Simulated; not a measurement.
Consider the ligand exchange at the In–O bond: `C[O][In]([F])[Cl]` + `CC(C)(C)O` → `CC(C)(C)[O][In]([F])[Cl]` + CH₃OH.

Gas-phase electronic energies from the program, PBE0-D4/def2-TZVP geometries. CBS: MP2 limit from def2 TZ/QZ plus the TZ coupled-cluster correction, frozen cores. This one scheme is used for every species. DFT in def2-TZVPP. B3LYP here is the variant with VWN-RPA as its local correlation; programs differ in this. HSE06 is defined as in plane-wave codes. Elements past krypton have def2 core potentials. For In outer-core shells are correlated without core-valence functions, which leaves a few kJ/mol of doubt a bond. Each species was taken in one conformer, which may not be the lowest.

`C[O][In]([F])[Cl]`:

Z-matrix (Å, degrees):
```
C
O 1 1.414
H 1 1.095 2 113.5
H 1 1.094 2 107.7 3 119.6
H 1 1.096 2 111.2 3 -122.1
In 2 1.955 1 121.3 3 34.3
Cl 6 2.284 2 126.0 1 175.6
F 6 1.940 2 115.3 1 -6.0
```

`CC(C)(C)O`:

Z-matrix (Å, degrees):
```
C
C 1 1.523
H 1 1.093 2 111.3
H 1 1.092 2 110.2 3 120.5
H 1 1.095 2 110.7 3 -119.7
C 2 1.517 1 110.8 3 -61.9
C 2 1.523 1 110.7 3 61.4
O 2 1.426 1 109.7 3 -177.5
H 6 1.092 2 110.2 1 -178.1
H 6 1.092 2 110.2 1 -58.7
H 6 1.092 2 110.8 1 61.6
H 7 1.093 2 111.3 1 -61.3
H 7 1.092 2 110.2 1 178.2
H 7 1.095 2 110.7 1 58.4
H 8 0.961 2 108.1 1 -60.8
```

`CC(C)(C)[O][In]([F])[Cl]`:

Cartesian coordinates in Å:
```
C -0.736 0.344 1.228
C -0.299 -0.296 -0.082
C 0.983 -1.093 0.112
C -1.402 -1.187 -0.635
O -0.103 0.709 -1.076
In 1.213 2.142 -0.880
F 1.300 3.381 -2.360
Cl 2.678 2.586 0.842
H -1.631 0.950 1.070
H -0.961 -0.411 1.984
H 0.056 0.983 1.634
H 1.313 -1.513 -0.841
H 0.839 -1.914 0.818
H 1.781 -0.458 0.513
H -2.309 -0.603 -0.800
H -1.630 -1.999 0.060
H -1.094 -1.619 -1.588
```

CH₃OH:

Z-matrix (Å, degrees):
```
C
O 1 1.409
H 1 1.097 2 112.4
H 1 1.090 2 107.0 3 -118.5
H 1 1.097 2 112.4 3 123.0
H 2 0.959 1 108.5 3 -61.6
```

| level | ΔE (kcal/mol) | difference from CCSD(T)/CBS |
| --- | --- | --- |
| LDA (SPW92) | -2.6 | 0.8 |
| PBE-D4 | -2.5 | 0.9 |
| r2SCANh-D4 | -2.3 | 1.1 |
| r2SCAN0-D4 | -2.2 | 1.2 |
| BHLYP-D4 | -2.5 | 0.9 |
| CAM-B3LYP-D4 | -1.9 | 1.5 |
| r2SCAN | -1.8 | 1.6 |
| B3LYP | 0.0 | 3.4 |
| r2SCAN0 | -1.6 | 1.8 |
| HSE06 | -0.9 | 2.5 |
| HF/def2-SVP | -0.5 | 2.9 |
| MP2/def2-SVP | -3.8 | -0.4 |
| CCSD(T)/def2-SVP | -3.6 | -0.2 |
| CCSD/def2-TZVPP | -2.3 | 1.1 |
| HF/CBS(def2) | 0.7 | 4.1 |
| CCSD/CBS(def2) | -2.7 | 0.7 |
| CCSD(T)/CBS | -3.4 | 0 |

Largest T1 diagnostic among the species: 0.016.

Leaving LDA and LC-ωPBE aside and taking each functional with its dispersion term where it has one, the values, not all of them listed here, spread over 1.3 kcal/mol, from BLYP-D4 to B2PLYP. LDA lies −1.7 kcal/mol from PBE without D4. In def2-TZVPP, CCSD(T) changes the Hartree–Fock value by −3.6 kcal/mol (the triples alone add −0.7 kcal/mol) and MP2 changes it by −4.1 kcal/mol.

CCSD(T)/CBS has its own doubt, a few kJ/mol and more with outer-core shells, so smaller differences from it don't rank the levels.

Wall-clock times of runs on species here (6 to 17 atoms): BLYP-D4/def2-TZVPP single point (4 runs), 1.2 to 3.5 s each on 2 to 4 threads, plus one NVIDIA H100 GPU for one of the runs; PBE-D4/def2-TZVPP single point (4 runs), 1.4 to 4.4 s each on 2 to 4 threads, plus one NVIDIA H100 GPU for one of the runs; r2SCANh-D4/def2-TZVPP single point (4 runs), 2.2 to 8 s each on 2 to 4 threads, plus one NVIDIA H100 GPU for one of the runs; LC-wPBE/def2-TZVPP single point (3 runs), 2.2 to 4.4 s each on 2 to 4 threads, plus one NVIDIA H100 GPU for one of the runs; PBE0-D4/def2-TZVP relaxation (4 runs), 6 to 55 s each on 2 to 4 threads, plus one NVIDIA H100 GPU for one of the runs; CCSD(T)/def2-TZVPP single point (4 runs), 6.5 s to 17 min each on 2 to 4 threads, plus one NVIDIA H100 GPU for one of the runs. The processor was Arm Neoverse V1 (where recorded). Some hosts and some GPUs were shared with other jobs. The program was a development build.
